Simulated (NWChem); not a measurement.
|  | SMILES | formula | geometry optimised at |
|---|---|---|---|
| A | N[Si](N)(O)F | SiN2H5OF | PBE0/def2-SVP |
| B | [CH3][GaH][F] | CH4FGa | PBE0/def2-SVP |
| C | BrBC=C | C2H4BBr | PBE0/def2-SVP |
| D | [PH3]->[AuH] | AuPH4 | PBE0/def2-SVP |

Task: Rank by dipole moment, lowest first, as NWChem gives it at HCTH/407/def2-SVP; def2 core potentials past Kr. Flexible species stand in one conformer each, which need not be the lowest.

Result: A (1.20 D), C (1.58 D), B (2.47 D), D (4.95 D)
